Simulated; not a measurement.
Reactions of CH8BNOSi (`COB(N)[SiH3]`).

Isolated molecules relaxed with PBE0-D4/def2-TZVP; ΔE leaves out vibrations. CBS: MP2 limit from def2 TZ/QZ plus the TZ coupled-cluster correction, frozen cores. This one scheme is used for every species. Functionals use def2-TZVPP. Elements past krypton have def2 core potentials. For I, Zr outer-core shells are correlated without core-valence functions, which leaves a few kJ/mol of doubt a bond. Each species was taken in one conformer, which may not be the lowest.

```
                                                                                 reaction  ωB97M-V (eV)  B2PLYP (eV)  PBE-D4 (eV)  CCSD(T)/CBS(def2) (eV)
`COB(N)[SiH3]` + `[OH][Zr]([Cl])([Cl])[I]` → `COB([SiH3])I` + `[NH2][Zr]([OH])([Cl])[Cl]`          1.28         1.30         1.23                    1.24
                                                          `COB(N)[SiH3]` → `B[Si](C)(N)O`          0.20         0.22         0.39                    0.11
                                        `COB(N)[SiH3]` + `COBF` → `COB(N)OC` + `FB[SiH3]`          0.54         0.55         0.62                    0.52
                                                          `COB(N)[SiH3]` → `CB(N)[SiH2]O`         -0.63        -0.63        -0.57                   -0.69
                              `COB(N)[SiH3]` + `BC[SiH2]S` → `BCB(N)[SiH3]` + `CO[SiH2]S`          0.23         0.22         0.27                    0.20
                                      `COB(N)[SiH3]` + `BCC#C` → `BB(N)[SiH3]` + `C#CCOC`          2.27         2.24         2.09                    2.25
```

Largest T1 diagnostic: 0.016, for `[NH2][Zr]([OH])([Cl])[Cl]`.

Wall-clock times of runs on species here (6 to 14 atoms): PBE-D4/def2-TZVPP single point (15 runs), 1.2 to 5.5 s each on 2 to 8 threads; CCSD(T)/def2-TZVPP single point (15 runs), 2 s to 9.5 min each on 2 to 8 threads, plus one NVIDIA H100 GPU for 2 of the runs. They ran on various AMD EPYC, Arm Neoverse and Intel Xeon processors (where recorded). Some hosts and some GPUs were shared, and the program was a development build.
